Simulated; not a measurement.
Trial structure: GeH5Si (intended: SMILES [SiH2][GeH3]), flat 2D drawing taken as the geometry.

```xyz
7

Si    -1.3302    -0.0003     0.0000
Ge     0.9873    -0.0003     0.0000
H     -2.0620     1.2672     0.0000
H     -2.0618    -1.2674     0.0000
H      2.4921    -0.0003     0.0000
H      0.9873    -1.5024     0.0000
H      0.9873     1.5035     0.0000
```
Charge 0, spin multiplicity 2.

Level of theory: PBE0/def2-TZVP, unrestricted.

After 6 energy evaluations the energy has fallen by 0.266 eV and the intended bonds are there. The end point (C2v): saddle of order 3, 1767i, 287i, 155i cm⁻¹. The lowest imaginary mode moves mainly H7, H6, H5. The symmetry of the start probably held the run here.
Pushed off the saddle, the structure relaxes by a further 3.11 eV and now the bonds are those of the previous point (now against before: Ge–Si 2.38 against 2.21 Å; Ge–H 1.54 against 1.55/1.62 Å; sorted bond angles differing by up to 69°, perhaps another electronic state). The end point (Cs): first-order saddle, 117i cm⁻¹. The lowest imaginary mode moves mainly H4, H3, H6, H7, H5.
Pushed off the saddle, the structure relaxes by a further 0.026 eV and now the bonds are those of the previous point (now against before: another conformation, H–Ge–Si–H torsions 57/63/177° against 3/117/123°). The end point (Cs): minimum.

Final geometry:
```xyz
7

Si    -1.3107     0.1454    -0.4841
Ge     0.9576     0.0287     0.1994
H     -2.2115     0.7326     0.5457
H     -1.8601    -1.1602    -0.9435
H      1.8173    -0.5081    -0.9560
H      1.1510    -0.8948     1.4180
H      1.4563     1.4338     0.5730
```

At the end point <S²> = 0.75.  So large a drop along so stiff a mode may mean that the electronic configuration changes on the way. Bonds are judged by distance (1.2 times the sum of covalent radii, 1.32 for bridging hydrogen, 1.5 where pieces are held stiffly; atoms across a flat four-ring of two O, N, S or halogen bridges, and doubly bridged s-block atoms, are not joined).
